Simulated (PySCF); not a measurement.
Identify the unknown among the candidates.

All candidates are C4H11BO2.

| technique | computed result |
| --- | --- |
| Couplings | largest of the computed one-bond spin–spin couplings (means over like bonds): 13C–1H +133.3, 13C–1H +132.9 (×3), 13C–1H +131.1, 13C–1H +131.0 (×3), 13C–1H +120.7, 17O–1H -82.1 (×2), 13C–11B +70.2, 13C–13C +37.2 Hz [B3LYP/pcJ-1, spin–dipole term left out for some pairs] |
| Polarisability | 72.4 au [B3LYP/def2-SVPD] |
| 1H NMR | chemical shifts (computed TMS as zero) by class: 3.60 (2 H), 1.46 (1 H), 1.12 (1 H), 1.04 (3 H), 0.90 (3 H), 0.16 (1 H) ppm [GIAO PBE0/pcSseg-1] |
| Dipole | 1.26 D [B3LYP/def2-SVPD] |
| UV, first state | lowest singlet excitation: 7.00 eV (177 nm, f = 0.016) [TDDFT B3LYP/def2-SVPD] |
| Rotational structure | rotational constants A, B, C: 2.829, 2.034, 1.607 GHz [PBE0-D3(BJ)/def2-SVP] |
| XPS | B1s 197.0, C1s 289.9, C1s 290.3, C1s 290.4, C1s 290.4, O1s 539.0 (×2) eV [ΔSCF SCAN, pcX-2 on the ionised atom, pcseg-1 elsewhere, spin-free X2C] |
| Valence photoelectron | vertical ionisation energy: 10.25 eV [ΔSCF B3LYP/def2-SVPD] |
| 13C NMR | chemical shifts (computed TMS as zero) by class: 30.5 (1 C), 28.0 (1 C), 19.3 (1 C), 16.8 (1 C) ppm [GIAO PBE0/pcSseg-1] |
| NMR, other nuclei | isotropic shieldings of nuclei other than C and H, by class: 68 (1 B), 209 (2 O) ppm [GIAO PBE0/pcSseg-1] |

Gas-phase values; electronic properties from PySCF, density fitting. Levels stand in brackets. Isolated species at its PBE0-D3(BJ)/def2-SVP geometry (one conformer only). Each NMR value is the plain mean over a class of atoms that symmetry, rotation or inversion makes alike.

Problem. Which candidate is it?
A. `CCCOB(C)O`
B. `CC[C@H](C)B(O)O`
C. `COBCCOC`

Solution. B. It is `CC[C@H](C)B(O)O`. Numbering: `[CH3:1][CH2:2][C@H:3]([CH3:4])[B:5]([OH:6])[OH:7]`. 4 carbons fall into 4 classes; from least to most shielded: chain CH2 carbon [C2] (30.5 ppm), sp3 carbon bound to boron [C3] (28.0 ppm), methyl carbon [C4] (19.3 ppm), methyl carbon [C1] (16.8 ppm). Hydrogen classes from least to most shielded: 2 H on 2 boron-bound oxygens, O6/O7 (3.60 ppm), 1 H on a chain CH2 carbon, C2 (1.46 ppm), 1 H on a chain CH2 carbon, C2 (1.12 ppm), 3 H on a methyl carbon, C4 (1.04 ppm), 3 H on a methyl carbon, C1 (0.90 ppm), 1 H on an sp3 carbon bound to boron, C3 (0.16 ppm). The other shieldings belong to: 68 ppm, three-coordinate boron [B5]; 209 ppm, boron-bound oxygen [O6/O7]. The couplings run between: +133.3 Hz, chain CH2 carbon [C2] and its hydrogen; +132.9 Hz, methyl carbon [C4] and its hydrogen (with 2 like pairs); +131.1 Hz, chain CH2 carbon [C2] and its hydrogen; +131.0 Hz, methyl carbon [C1] and its hydrogen (with 2 like pairs); +120.7 Hz, sp3 carbon bound to boron [C3] and its hydrogen; -82.1 Hz, boron-bound oxygen [O6] and its hydrogen (with 1 like pair); +70.2 Hz, sp3 carbon bound to boron [C3] and three-coordinate boron [B5]; +37.2 Hz, methyl carbon [C1] and chain CH2 carbon [C2]. The core levels belong to: B1s 197.0 eV, three-coordinate boron [B5]; C1s 289.9 eV, sp3 carbon bound to boron [C3]; C1s 290.3 eV, chain CH2 carbon [C2]; C1s 290.4 eV, methyl carbon [C4]; C1s 290.4 eV, methyl carbon [C1]; O1s 539.0 eV, boron-bound oxygen [O6/O7]. One atom of each topological class was ionised and stands for its class. The first electron is taken from the HOMO, whose largest Löwdin shares are 0.27 on the sp3 carbon bound to boron, 0.17 on the three-coordinate boron, 0.12 on the chain CH2 carbon and 0.11 on a boron-bound oxygen. The optimised geometry has point group C1 and is an asymmetric top.

The others, at the same levels:
- `CCCOB(C)O` fails: its computed 13C shifts are 68.9 (1 C), 27.6 (1 C), 10.9 (1 C), -4.0 (1 C) ppm, core binding energies are B1s 196.9, C1s 290.1, C1s 290.7, C1s 290.8, C1s 292.2, O1s 538.3, O1s 538.7 eV and 1H shifts are 3.64 (1 H), 3.40 (2 H), 1.57 (2 H), 0.87 (3 H), 0.28 (3 H) ppm.
- `COBCCOC` fails: its computed 13C shifts are 70.3 (1 C), 62.7 (1 C), 59.0 (1 C), 27.5 (1 C) ppm, 1H shifts are 5.18 (1 H), 3.96 (3 H), 3.24 (3 H), 3.14 (2 H), 1.35 (2 H) ppm and lowest singlet excitation is 6.13 eV (202 nm, f = 0.004) (against 7.00 eV).

Each candidate is one conformer, not necessarily the lowest. The conformers computed, where there is a choice (atom-mapped SMILES and torsion angles):
- `[CH3:1][CH2:2][C@H:3]([CH3:4])[B:5]([OH:6])[OH:7]`: C1–C2–C3–C4 -178°, C2–C3–B5–O6 -129°, H–O6–B5–C3 2°, H–O7–B5–C3 179°
- `[CH3:1][CH2:2][CH2:3][O:4][B:5]([CH3:6])[OH:7]`: C1–C2–C3–O4 176°, C2–C3–O4–B5 173°, C3–O4–B5–C6 -1°, H–O7–B5–O4 1°
- `[CH3:1][O:2][BH:3][CH2:4][CH2:5][O:6][CH3:7]`: C1–O2–B3–C4 179°, O2–B3–C4–C5 -1°, B3–C4–C5–O6 -179°, C4–C5–O6–C7 180°

Timing: 9 timed runs behind this (inputs of 18 atoms) took 18 s to 9 min of wall time each (median 2.2 min), on one thread of Arm Neoverse N1 or Arm Neoverse V2. Of these: PBE0/pcSseg-1 NMR shielding (3 runs), 18 to 41 s each; B3LYP/pcJ-1 indirect spin-spin coupling, 2.5 min; PBE0-D3(BJ)/def2-SVP geometry optimisation, 2.6 min; TDDFT B3LYP/def2-SVPD (2 runs), 2.2 to 9 min each. This isn't a like-for-like benchmark. The hosts were shared with other jobs, which can slow a run.
